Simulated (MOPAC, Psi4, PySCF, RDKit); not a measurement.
Relaxed torsion scan: SMILES s1c(ccc1)-c1occc1. Scanned: dihedral O3–C4–C5–S9; all other coordinates were relaxed at GFN2-xTB. Points at φ and −φ are mirror images. Heavy atoms are numbered in the order of the SMILES c1coc(-c2cccs2)c1, hydrogens after them in the order of the atoms that carry them; the mirror image has the same energies with the sign of each dihedral reversed.

- MMFF94 // GFN2-xTB (RDKit)
- PM6, restricted, heats of formation // GFN2-xTB (MOPAC)
- RKS-B3LYP/6-311+G** = restricted B3LYP/6-311+G**, spherical d, density fitting // GFN2-xTB (PySCF)
- PBE-D3(BJ)/def2-SVP // GFN2-xTB (Psi4)

Energies relative to the lowest point of each profile, in kJ/mol; the last columns give the difference from PBE-D3(BJ):

```csv
φ / °,MMFF94,PM6,RKS-B3LYP/6-311+G**,PBE-D3(BJ)/def2-SVP,MMFF94 − PBE-D3(BJ)/def2-SVP,PM6 − PBE-D3(BJ)/def2-SVP,RKS-B3LYP/6-311+G** − PBE-D3(BJ)/def2-SVP
-160,1.9,3.2,1.1,1.7,0.2,1.5,-0.6
-140,7.6,4.8,4.5,6.6,1.0,-1.8,-2.1
-120,15.9,6.9,9.6,13.7,2.1,-6.8,-4.1
-100,22.8,8.2,13.9,20.0,2.8,-11.8,-6.1
-80,23.3,8.5,13.7,19.8,3.5,-11.3,-6.1
-60,17.9,7.2,8.7,13.3,4.6,-6.1,-4.5
-40,11.5,3.9,3.8,6.3,5.2,-2.4,-2.5
-20,7.7,1.0,1.3,1.9,5.8,-0.9,-0.6
0,6.8,0.0,0.8,0.5,6.3,-0.5,0.3
20,7.7,1.0,1.3,1.9,5.8,-0.9,-0.6
40,11.5,3.9,3.8,6.3,5.2,-2.4,-2.5
60,17.9,7.2,8.7,13.3,4.6,-6.1,-4.5
80,23.3,8.5,13.7,19.8,3.5,-11.3,-6.1
100,22.8,8.2,13.9,20.0,2.8,-11.8,-6.1
120,15.9,6.9,9.6,13.7,2.1,-6.8,-4.1
140,7.6,4.8,4.5,6.6,1.0,-1.8,-2.1
160,1.9,3.2,1.1,1.7,0.2,1.5,-0.6
180,0.0,2.6,0.0,0.0,0.0,2.6,0.0
```

MMFF94 is furthest from PBE-D3(BJ)/def2-SVP at 0 (6.3 kJ/mol, above); its mean absolute difference over the points is 3.2 kJ/mol.

PM6 is furthest from PBE-D3(BJ)/def2-SVP at -100 (-11.8 kJ/mol, below); its mean absolute difference over the points is 4.9 kJ/mol.

RKS-B3LYP/6-311+G** is furthest from PBE-D3(BJ)/def2-SVP at -80 (-6.1 kJ/mol, below); its mean absolute difference over the points is 3.0 kJ/mol.
